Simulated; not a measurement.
Results of a calculation; reference values are marked as such.
All-electron atom: Ac LII in [Kr] 4d1 5d1 (not the ground configuration).

Code: a radial shooting solver on a logarithmic mesh with Libxc functionals. Model: scalar-relativistic Kohn-Sham, r2SCAN, spin-polarised, spherical densities, finite nucleus; open shells are filled with parallel spins first (spin-orbit coupling, left out, can overturn this in heavy ions); meta-GGA in the generalised Kohn-Sham scheme; Fermi nuclear charge, rms radius 5.6697 fm.

Energy parts (eV):
total: -646202.21
kinetic: 757582.88
electron-nucleus: -1519343.91
Hartree: 124664.79
exchange-correlation: -9105.96

Orbitals (lengths in bohr, moments of r in powers of bohr; <r^-3> diverges for s and p1/2; r(90%) holds 90 % of the orbital's charge):
| orbital | occ. | eigenvalue (eV) | r(90%) | <r^-3> |
|---|---|---|---|---|
| 1s up | 1 | -109822.7 | 0.0265 | - |
| 1s down | 1 | -109822.7 | 0.0265 | - |
| 2s up | 1 | -22511.99 | 0.0938 | - |
| 2s down | 1 | -22508.68 | 0.0938 | - |
| 2p up | 3 | -19345.41 | 0.0908 | 41390 |
| 2p down | 3 | -19342.67 | 0.0908 | 41400 |
| 3s up | 1 | -7555.862 | 0.225 | - |
| 3s down | 1 | -7554.696 | 0.224 | - |
| 3p up | 3 | -6658.706 | 0.233 | 10270 |
| 3p down | 3 | -6657.244 | 0.233 | 10270 |
| 3d up | 5 | -5863.342 | 0.217 | 1175 |
| 3d down | 5 | -5860.773 | 0.217 | 1175 |
| 4s up | 1 | -3519.722 | 0.436 | - |
| 4s down | 1 | -3513.508 | 0.436 | - |
| 4p up | 3 | -3187.994 | 0.458 | 3434 |
| 4p down | 3 | -3181.743 | 0.458 | 3428 |
| 4d up | 1 | -2870.155 | 0.463 | 388.6 |
| 4d down | 0 | -2862.965 | 0.462 | 389.0 |
| 5d up | 1 | -1715.089 | 0.788 | 172.9 |
| 5d down | 0 | -1691.289 | 0.791 | 176.6 |

The highest occupied level is 5d up at -1715.1 eV. The configuration is held as typed, so some empty levels lie below it. Summed over all electrons, <r^2> = 1.872 bohr^2, which gives a Langevin (diamagnetic) susceptibility term of -1.48 x 10^-6 cm^3/mol. The spin density at the nucleus is -5.28 e/bohr^3 (1s -2.42, 2s -60.15, 3s 1.62, 4s 55.67).

The run behind this needed 0.15 s (wall time) on one thread (processor not recorded).
